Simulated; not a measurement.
Four-centre ligand exchange

Start structure (SiPNH$_{8}$O, closed shell), relaxed at PBE0-D4/def2-TZVP:

```csv
atom,x (Å),y (Å),z (Å)
Si1,-1.0855,0.1511,1.3780
N2,-0.6405,-1.2266,0.4478
H3,-1.5092,-0.1455,2.7695
H4,-2.2130,0.7516,0.6127
O5,0.1854,1.1667,1.5731
H6,2.0018,-0.6024,-1.5455
P7,1.4130,0.6840,-1.5816
H8,-1.3147,-1.6278,-0.1837
H9,-0.0349,-1.9362,0.8291
H10,0.6749,1.3597,0.7628
H11,0.3226,0.2851,-2.3913
H12,2.2001,1.1403,-2.6710
```

The step: SiNH₅O ([NH2][SiH2][OH]) + PH₃ → SiPH₅O ([OH][SiH2][PH2]) + NH₃; bonds formed: Si1–P7, N2–H6; bonds broken: Si1–N2, H6–P7. Computed with an electronic-structure code (basis: def2-TZVPP and def2-QZVPP); correlated methods freeze the cores. Extrapolation: Hartree–Fock as exp(−7.88 √X), correlation as X^−2.97. Energies below are by CCSD(T) at an estimated basis limit (MP2 extrapolated from triple and quadruple zeta, plus CCSD(T) − MP2 in triple zeta).

**Question.** What are the electronic barrier and the energy of the step, from the start structure to the end structure? (To be estimated.)

**Answer.** By the calculation: Barrier 166.6 kJ/mol; step energy 45.8 kJ/mol (uphill); reverse barrier, their difference, 120.8 kJ/mol. Barrier and step energy count from the start structure, the reverse barrier from the end structure.

The saddle point: One imaginary mode of 283i cm⁻¹.
```csv
pair,start (Å),saddle (Å),end (Å)
Si1–P7,3.91,2.97,2.27
N2–H6,3.37,1.08,1.01
Si1–N2,1.72,1.88,2.75
H6–P7,1.42,2.19,3.17
```

Zero-point energy (harmonic, PBE0-D4): ZPE is 219.1 kJ/mol at the start and 223.8 kJ/mol at the saddle, so the barrier goes from 166.6 to 171.3 kJ/mol.

No T1 diagnostic of these runs exceeds 0.013.

Labels in which every atom is bracketed show which atoms are joined, not bond orders.

For scale, one of the runs: CCSD(T)/def2-TZVPP, 258 basis functions, launched by `dft run in.yaml --threads 4 --pin off --events-out ev --progress --plain --max-ram 9574MiB`. Hardware: 4 CPU threads of an Arm Neoverse V2, shared host. Wall time 2 min; peak host memory 5.7 GiB.
